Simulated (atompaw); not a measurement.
Building the PAW (atompaw) potential for rhodium (Rh) (LDA (PW92), scalar-relativistic).

atompaw 4.2.0.5 input, output lines left out:

```
Rh 45
LDA-PW scalarrelativistic loggrid 1500 logderivrange -2 5 176
5 5 4 0 0 0
5 0 1
5 1 0
4 2 8
0 0 0
c
c
c
c
v
c
c
c
v
c
v
2
3.00 2.25 2.15 2.85
y
0.85
n
y
1.7
n
y
3.45
n
custom polynom2 7 10 vanderbiltortho sinc
3 -0.5 troulliermartins
3.00
3.00
3.00
3.00
3.00
3.00
```

Calculated quality:

| Item | Value |
| --- | --- |
| Cutoffs needed | 21 Ry and 50 Ry (the cutoffs (Ry, on a coarse ladder) from which the occupation-weighted sum of valence levels, in a spherical-Bessel basis at the reference potential, stays within 10 and 1 mRy of its value at 400 Ry) |
| Ghost test | ghost state, extra bound levels that the all-electron valence spectrum of the same l lacks: s at -30.2 eV; a true bound ghost makes a file unfit for plane-wave use (spherical-Bessel basis up to 400 Ry, 20 bohr box) |
| Lowest eigenvalue of the overlap operator | 0.89 (s channel) |
| Overlap eigenvalues printed by atompaw (projector basis) | 0.00926, 0.0461, 0.0911, 41.7, 258, 1.16e+06 |
| Share of each valence orbital outside the PAW sphere | 5s 52 %, 5p 83 %, 4d 6 % |

Generation and tests took about 3.2 s on one core of a shared server CPU.
